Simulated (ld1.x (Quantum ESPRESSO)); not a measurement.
## Cutoff test, N, PAW

* Element: nitrogen
* Generator: ld1.x (Quantum ESPRESSO) 7.5
* Type: PAW
* Functional: PW91
* Relativity: scalar-relativistic
* Frozen core: [He]
* Valence charge: 5
* Reference configuration: 2s1 2p4
* Partial waves: 2s (bound): rcut 0.75, rcutus 0.95 bohr; 2s channel at 0.7 Ry: rcut 0.75, rcutus 0.95 bohr; 2p (bound): rcut 1.35, rcutus 1.55 bohr; 2p channel at 0.05 Ry: rcut 1.35, rcutus 1.55 bohr; 3d channel at 0.3 Ry: rcut 1.10, rcutus 1.20 bohr; 3d channel at 0.75 Ry: rcut 1.10, rcutus 1.20 bohr
* Local potential: all-electron potential smoothed inside 1.10 bohr (lloc = -2)
* Core correction: a·sin(br)/r model core, default radius (ld1.x builds one for every PAW set, though the input has nlcc=.false.)
* Augmentation charge: BESSEL, radius 0.55 bohr

The pseudo-atom Hamiltonian at the reference potential is diagonalised in spherical Bessel functions j_l(qr) that vanish at 20 bohr, with q² up to the cutoff. All-electron valence levels (Ry): 2s -1.4016, 2p -0.5566.

**Question.** How do the lowest levels (Ry) of each channel move with the cutoff, and are there ghosts?

**Answer.**

```json
{"cutoff (Ry)": "8", "s #1": "-1.3834", "s #2": "-0.0186", "p #1": "-0.2518", "p #2": "0.0463", "d #1": "0.0801", "f #1": "0.1215", "f #2": "0.2643", "Σ f·Δε (mRy)": "1237.6"}
{"cutoff (Ry)": "12", "s #1": "-1.3913", "s #2": "-0.0190", "p #1": "-0.4116", "p #2": "0.0419", "d #1": "0.0801", "f #1": "0.1215", "f #2": "0.2643", "Σ f·Δε (mRy)": "590.6"}
{"cutoff (Ry)": "15", "s #1": "-1.3913", "s #2": "-0.0190", "p #1": "-0.4898", "p #2": "0.0402", "d #1": "0.0801", "f #1": "0.1215", "f #2": "0.2643", "Σ f·Δε (mRy)": "277.5"}
{"cutoff (Ry)": "21", "s #1": "-1.3944", "s #2": "-0.0191", "p #1": "-0.5392", "p #2": "0.0392", "d #1": "0.0801", "f #1": "0.1215", "f #2": "0.2643", "Σ f·Δε (mRy)": "77.1"}
{"cutoff (Ry)": "30", "s #1": "-1.3989", "s #2": "-0.0193", "p #1": "-0.5558", "p #2": "0.0389", "d #1": "0.0801", "f #1": "0.1215", "f #2": "0.2643", "Σ f·Δε (mRy)": "5.9"}
{"cutoff (Ry)": "40", "s #1": "-1.4012", "s #2": "-0.0195", "p #1": "-0.5564", "p #2": "0.0388", "d #1": "0.0801", "f #1": "0.1215", "f #2": "0.2643", "Σ f·Δε (mRy)": "1.3"}
{"cutoff (Ry)": "45", "s #1": "-1.4014", "s #2": "-0.0195", "p #1": "-0.5565", "p #2": "0.0388", "d #1": "0.0801", "f #1": "0.1215", "f #2": "0.2643", "Σ f·Δε (mRy)": "1.0"}
{"cutoff (Ry)": "55", "s #1": "-1.4014", "s #2": "-0.0195", "p #1": "-0.5566", "p #2": "0.0388", "d #1": "0.0801", "f #1": "0.1215", "f #2": "0.2643", "Σ f·Δε (mRy)": "0.4"}
{"cutoff (Ry)": "400", "s #1": "-1.4016", "s #2": "-0.0195", "p #1": "-0.5566", "p #2": "0.0388", "d #1": "0.0801", "f #1": "0.1215", "f #2": "0.2643", "Σ f·Δε (mRy)": "0.0"}
```

Result: no extra level below or beside the all-electron valence levels (s, p, d, f tested); 10 mRy is reached at 30 Ry and 1 mRy at 45 Ry.

Test run stopped at test 5 of 7 (negative rho).

Time and hardware: the run behind this took 1.7 s on one thread (processor not recorded).
